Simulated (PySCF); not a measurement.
**Ga(AsH3)Me3: computed shieldings and shifts**

Ga(AsH3)Me3, C3H12AsGa, point group C1.

Bonds: Ga1-As2, Ga1-C6, Ga1-C10, Ga1-C14. As2 carries H3, H4, H5; C6 carries H7, H8, H9; C10 carries H11, H12, H13; C14 carries H15, H16, H17.

GIAO calculations in PySCF 2.14.0 with density-fitted response routines on the PBE0-D3(BJ)/def2-SVP structure: isolated species, non-relativistic, equivalent atoms averaged; basis pcSseg-1 (pcSseg-2 on Ga).

Q: Give the isotropic shieldings (ppm) with B3LYP, PBE, PBE0.

A: 
```json
{"atoms": "As2", "environment": "arsenic bonded to Ga, 3 H", "B3LYP": "1760", "PBE": "1762", "PBE0": "1807"}
{"atoms": "Ga1", "environment": "Ga bonded to 3 C, As", "B3LYP": "1237", "PBE": "1192", "PBE0": "1279"}
{"atoms": "C6/C10/C14", "environment": "carbon bonded to Ga, 3 H", "B3LYP": "184.4", "PBE": "184.5", "PBE0": "190.2"}
{"atoms": "H3/H4/H5", "environment": "hydrogen on an arsenic bonded to Ga", "B3LYP": "28.36", "PBE": "28.14", "PBE0": "28.17"}
{"atoms": "H7/H8/H9/H11/H12/H13/H15/H16/H17", "environment": "hydrogen on a carbon bonded to Ga", "B3LYP": "31.57", "PBE": "31.33", "PBE0": "31.49"}
{"atoms": "HOMO–LUMO gap (eV)", "environment": "–", "B3LYP": "6.67", "PBE": "5.09", "PBE0": "7.13"}
```

Q: And the chemical shifts, against references computed in the same way?

A: 
| atoms | nucleus, reference | B3LYP | PBE | PBE0 |
| --- | --- | --- | --- | --- |
| As2 | $^{75}$As, AsH3 | 104 | 109 | 103 |
| Ga1 | $^{71}$Ga, [Ga(H2O)6]3+ | 562 | 555 | 538 |
| C6/C10/C14 | $^{13}$C, TMS | -5.1 | -4.4 | -5.8 |
| H3/H4/H5 | $^{1}$H, TMS | 3.02 | 3.06 | 3.10 |
| H7/H8/H9/H11/H12/H13/H15/H16/H17 | $^{1}$H, TMS | -0.18 | -0.13 | -0.22 |

Q: Which part of the shielding of As2 depends on the functional?

A: Diamagnetic: B3LYP 2878, PBE 2878, PBE0 2879 ppm; paramagnetic: B3LYP -1118, PBE -1116, PBE0 -1072 ppm. The diamagnetic part, set mainly by inner electrons, hardly moves; the paramagnetic part goes with low-lying magnetically allowed excitations and carries the spread.

Q: What couplings does PBE/pcJ-1 (pcSseg-1 on As, pcSseg-1 on Ga) (without the spin–dipole term) give?

A: $^{1}J$(C6,H7) = 118.5, $^{2}J$(H7,H8) = -11.6, $^{2}J$(H3,H4) = -10.4, $^{2}J$(C6,C10) = 6.2 Hz (averaged over equivalent pairs; isotopes $^{13}$C, $^{1}$H).

Relativistic effects, spin–orbit coupling among them, are left out; they matter for As, Ga and for the light atoms bonded to it.

Time and hardware: 4 timed runs behind this (inputs of 17 atoms) took 21 to 33 s of wall time each, on one thread of AMD EPYC 9B45. For example: B3LYP/pcSseg-1 Ga:pcSseg-2 NMR shielding, 21 s; PBE0/pcSseg-1 Ga:pcSseg-2 NMR shielding, 29 s; PBE/pcSseg-1 Ga:pcSseg-2 NMR shielding, 30 s. The times give a sense of scale, and aren't a controlled comparison. The hosts were shared, so the times are rough.
